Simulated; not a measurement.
Isoelectronic series with 11 electrons, all held in the configuration [Ne] 3s1, which need not be the ground one along the series. All-electron calculation, Dirac Kohn-Sham, BLYP, spin-unpolarised, spherical densities, point nucleus. Program: a radial shooting solver on a logarithmic mesh with Libxc functionals. Total energies (hartree) and orbital eigenvalues (eV) (* marks an orbital that is empty in some or all of the ions):

ion     E (hartree)     4s1/2*     3p3/2*     3p1/2*      3s1/2      2p3/2
Bi72+   -14686.0184  -5088.409  -8534.052  -9196.385  -9381.766  -19783.83
At74+   -15508.1257  -5392.047  -9012.928  -9756.691  -9949.955  -20862.78
Fr76+   -16361.2578  -5707.112  -9505.896  -10339.58  -10541.06  -21971.92
Ac78+   -17246.7171  -6034.003  -10013.07  -10945.99  -11156.04  -23111.43
Pa80+   -18165.9425  -6373.157  -10534.57  -11576.95  -11795.98  -24281.47
Np82+   -19120.5300  -6725.058  -11070.51  -12233.60  -12462.04  -25482.22
Am84+   -20112.2570  -7090.239  -11621.02  -12917.20  -13155.53  -26713.85
Bk86+   -21143.1126  -7469.291  -12186.22  -13629.16  -13877.91  -27976.54
Es88+   -22215.3343  -7862.872  -12766.25  -14371.07  -14630.82  -29270.45
Md90+   -23331.4532  -8271.721  -13361.23  -15144.68  -15416.10  -30595.78
Lr92+   -24494.3514  -8696.669  -13971.31  -15952.02  -16235.83  -31952.70
Db94+   -25707.3339  -9138.662  -14596.62  -16795.36  -17092.40  -33341.38
Bh96+   -26974.2214  -9598.778  -15237.30  -17677.34  -17988.53  -34762.00
Mt98+   -28299.4713  -10078.26  -15893.49  -18601.00  -18927.42  -36214.71
Rg100+  -29688.3375  -10578.56  -16565.33  -19569.90  -19912.78  -37699.66
Mc104+  -32683.3026  -11648.75  -17956.50  -21661.11  -22041.45  -40766.83
Ts106+  -34306.3000  -12223.14  -18676.09  -22794.61  -23196.53  -42349.23

Run times: 17 timed runs behind this needed 0.04 s of wall time each, on one thread (processor not recorded).
